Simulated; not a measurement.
Results of a calculation; reference values are marked as such.
K5+, 14 electrons, occupied as [Ne] 3s2 3p2.

Code: a radial shooting solver on a logarithmic mesh with Libxc functionals. Model: scalar-relativistic Kohn-Sham, PBEsol, spin-polarised, spherical densities, finite nucleus; open shells are filled with parallel spins first; Fermi nuclear charge, rms radius 3.4349 fm.

Energy parts (eV):
part                      energy
total                 -16137.737
kinetic                16237.469
electron-nucleus      -37258.130
Hartree                 5703.798
exchange-correlation    -820.874

Orbitals (lengths in bohr, moments of r in powers of bohr; <r^-3> diverges for s and p1/2):
| orbital | occ. | eigenvalue (eV) | <r^-3> |
|---|---|---|---|
| 1s up | 1 | -3607.702 | - |
| 1s down | 1 | -3607.010 | - |
| 2s up | 1 | -439.0476 | - |
| 2s down | 1 | -438.3903 | - |
| 2p up | 3 | -366.7261 | 156.3 |
| 2p down | 3 | -365.8282 | 156.2 |
| 3s up | 1 | -109.0961 | - |
| 3s down | 1 | -105.0016 | - |
| 3p up | 2 | -90.6112 | 21.34 |
| 3p down | 0 | -86.6405 | 21.17 |

The highest occupied level is 3p up at -90.611 eV. For comparison, the ionisation energy in NIST's Atomic Spectra Database is 99.4 eV (semi-empirical). In exact Kohn-Sham theory the highest level is minus the ionisation energy, but local and semilocal functionals leave it too shallow, through self-interaction and a potential that decays too fast; potentials with the right tail come closer. The electron density at the nucleus is 5214 e/bohr^3 (large components only). Summed over all electrons, <r^2> = 7.508 bohr^2, which gives a Langevin (diamagnetic) susceptibility term of -5.95 x 10^-6 cm^3/mol.

The calculation behind this took 0.13 s of wall time on one thread (processor not recorded).
